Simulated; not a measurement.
Al(SeMe2)Me3 (C5H15AlSe). The state is a singlet with charge 0. Geometry PBE-D4/def2-SVP, basis def2-TZVP.

```json
{"run": "A", "HOMO (eV)": "-5.81", "LUMO (eV)": "-1.46"}
{"run": "B", "HOMO (eV)": "-5.68", "LUMO (eV)": "-1.28"}
{"run": "C", "HOMO (eV)": "-5.93", "LUMO (eV)": "-1.05"}
{"run": "D", "HOMO (eV)": "-6.93", "LUMO (eV)": "-0.37"}
{"run": "E", "HOMO (eV)": "-5.62", "LUMO (eV)": "-1.19"}
{"run": "F", "HOMO (eV)": "-6.73", "LUMO (eV)": "-0.63"}
```

B3LYP takes the VWN-RPA correlation.

The runs used B3LYP, LDA (SPW92), PBE, PBE0, r2SCAN, revPBE. Estimate which is which.

A LDA (SPW92) (0 % exact exchange); B PBE (0 % exact exchange); C r2SCAN (0 % exact exchange); D PBE0 (25 % exact exchange); E revPBE (0 % exact exchange); F B3LYP (20 % exact exchange). Exact exchange lowers occupied and raises empty levels; among semilocal functionals meta-GGAs tend to open the gap a little, and such runs are hard to tell apart. The gap grows from 4.35 eV (LDA (SPW92)) to 6.56 eV (PBE0).

Cost: 6 timed runs behind this (inputs of 22 atoms) took 15 to 18 s of wall time each (median 17 s), on one NVIDIA H100 GPU, with 2 threads of AMD EPYC 7R13. Among them: PBE-D4/def2-TZVP single point, 17 s. The hosts and some GPUs were shared, so the times are rough. The program was a development build.
